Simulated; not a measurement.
Values are calculated unless marked as measured or tabulated.
Species: Kr XIX. Configuration: [Ne] 3s1 3p6 3d1 (not the ground configuration).

Code: a radial shooting solver on a logarithmic mesh with Libxc functionals. Model: Dirac Kohn-Sham, LDA (Slater exchange, Perdew-Wang correlation), spin-unpolarised, spherical densities, point nucleus; open shells are shared between the two j in proportion to 2j + 1.

Energy parts (hartree):
part                       energy
total                 -2605.45703
kinetic                2679.99838
electron-nucleus      -5831.41255
Hartree                 616.75093
exchange-correlation    -70.79378

Orbitals (lengths in bohr, moments of r in powers of bohr):
| orbital | occ. | eigenvalue (hartree) | <1/r> | <r^4> |
|---|---|---|---|---|
| 1s1/2 | 2 | -544.3896 | 36.72 | 0.00001392 |
| 2s1/2 | 2 | -93.27556 | 8.267 | 0.002629 |
| 2p1/2 | 2 | -86.86475 | 8.229 | 0.001786 |
| 2p3/2 | 4 | -84.87200 | 7.946 | 0.001935 |
| 3s1/2 | 1 | -30.55229 | 3.091 | 0.09670 |
| 3p1/2 | 2 | -28.33416 | 3.023 | 0.09312 |
| 3p3/2 | 4 | -27.92735 | 2.956 | 0.09824 |
| 3d3/2 | 0.4 | -24.40148 | 2.819 | 0.07555 |
| 3d5/2 | 0.6 | -24.31897 | 2.803 | 0.07670 |
| 4s1/2 | 0 | -14.62675 | 1.537 | 1.372 |
| 4p1/2 | 0 | -13.75827 | 1.499 | 1.456 |
| 4p3/2 | 0 | -13.62266 | 1.476 | 1.513 |

The highest occupied level is 3d5/2 at -661.75 eV. The density falls to 0.001 e/bohr^3 at r = 1.29 bohr. Summed over all electrons, <r^2> = 2.236 bohr^2, which gives a Langevin (diamagnetic) susceptibility term of -1.77 x 10^-6 cm^3/mol.

Timing: the run behind this took 0.06 s (wall time) on one thread (processor not recorded).
